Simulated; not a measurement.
Consider the ligand exchange at the Al–O bond: `[CH3][AlH][O][SiH3]` + `BO` → `B[O][AlH][CH3]` + silanol.

Gas-phase electronic energies from the program, PBE0-D4/def2-TZVP geometries. CBS: MP2 limit from def2 TZ/QZ plus the TZ coupled-cluster correction, frozen cores. This one scheme is used for every species. Functionals use def2-TZVPP. HSE06 is defined as in plane-wave codes. One conformer a species, not always the lowest.

```json
{"level": "r2SCANh-D4", "ΔE (eV)": "0.24"}
{"level": "BHLYP-D4", "ΔE (eV)": "0.26"}
{"level": "ωB97M-V", "ΔE (eV)": "0.25"}
{"level": "revPBE", "ΔE (eV)": "0.22"}
{"level": "r2SCAN0", "ΔE (eV)": "0.24"}
{"level": "HSE06", "ΔE (eV)": "0.23"}
{"level": "BHLYP", "ΔE (eV)": "0.24"}
{"level": "HF/def2-QZVPP", "ΔE (eV)": "0.25"}
```

Task: What does CCSD(T)/CBS give? (An estimate is asked.)

Result: the program gave: +0.25 eV. The listed levels differ from it by -0.01, 0.01, 0.00, -0.03, -0.01, -0.02, -0.01, 0.00 eV.

Largest T1 diagnostic among the species: 0.014.

Leaving LDA and LC-ωPBE aside and taking each functional with its dispersion term where it has one, the values, not all of them listed here, spread over 0.03 eV, from PBE-D4 to BHLYP-D4. At CCSD(T), def2-SVP lies +0.08 eV from the extrapolated value and def2-TZVPP +0.02 eV.

CCSD(T)/CBS has its own doubt, a few kJ/mol and more with outer-core shells, so smaller differences from it don't rank the levels.

Wall times of runs on species here (5 to 11 atoms): CCSD(T)/def2-SVP single point (4 runs), 0.3 to 6 s each; LC-wPBE/def2-TZVPP single point, 3.2 s; PBE0-D4/def2-TZVP relaxation (4 runs), 3.9 s to 1.7 min each; PBE0-D4/def2-TZVP vibrational analysis (4 runs), 13 s to 3.6 min each. They ran on 2 threads of Arm Neoverse V1 (where recorded). Some hosts were shared with other jobs. The program was a development build.
